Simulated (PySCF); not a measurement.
**How the method changes the constants of AtI**

State: ¹Σ⁺ (singlet), closed shell. Set-up: PySCF, scalar-relativistic core potentials, basis sets At cc-pVDZ-PP with ECP60, I cc-pVDZ-PP with ECP28. De refers to At + I in their high-spin ground configurations, without counterpoise correction. A positive dipole means At(−)I(+).

```
      Level  Re (Å)  ωe (cm⁻¹)  De (eV)  μ (D)  CPU s a point (SCF and correlation, without the integrals)
        RHF   2.792        195    0.400  -0.89                                                       0.058
    RHF-MP2   2.807        187     1.46    n/a                                                        0.11
RHF-SCS-MP2   2.821        182     1.36    n/a                                                         n/a
   RHF-CCSD   2.829        178     1.31    n/a                                                         n/a
RHF-CCSD(T)   2.838        173     1.40    n/a                                                         2.2
        PBE   2.815        177     1.99  -0.65                                                        0.79
       TPSS   2.812        178     1.94  -0.70                                                         1.1
     r²SCAN   2.800        184     1.79  -0.71                                                         1.1
       PBE0   2.784        189     1.78  -0.71                                                         1.4
      B97-3   2.801        184     1.62  -0.77                                                        0.64
     M06-2X   2.766        196     1.15  -0.81                                                         1.1
```

**Question.** Which functional lies closest to RHF-CCSD(T) in De, which farthest, and by how much do they differ from it?

**Answer.** Closest is B97-3 (-3.7 pm in Re, +6.4 % in ωe, +0.22 eV in De against RHF-CCSD(T) in the same basis), farthest PBE (-2.3 pm in Re, +2.3 % in ωe, +0.59 eV in De). CCSD(T) converges more slowly with the basis than the functionals do and binds too weakly in this one, so the order can change at the basis-set limit.

**Question.** What does a quarter of exact exchange do here, going from PBE to PBE0?

**Answer.** PBE0 less PBE: -3.1 pm in Re, +6.8 % in ωe, -0.21 eV in De. Exact exchange removes part of the self-interaction that spreads semilocal densities, and in most molecules shortens and stiffens the bond and lowers De.

**Question.** What does the step from GGA to meta-GGA do here, going from PBE to r²SCAN?

**Answer.** r²SCAN less PBE: -1.5 pm in Re, +4.0 % in ωe, -0.20 eV in De. 

Correlated steps freeze 8 core orbitals. Correlated levels converge slowly with the basis: in double zeta they bind strong bonds too weakly, by up to about 1 eV, and carry superposition errors of some tenths. These are scalar-relativistic numbers at best; spin–orbit coupling would shift them, the dissociation energy most. Where the molecule has an RHF reference, its open-shell atoms are computed with UHF.

The whole job (state search and all levels along the bond) took about 2 min on 1 thread of Arm Neoverse N1 (shared host), peak memory 0.52 GiB.
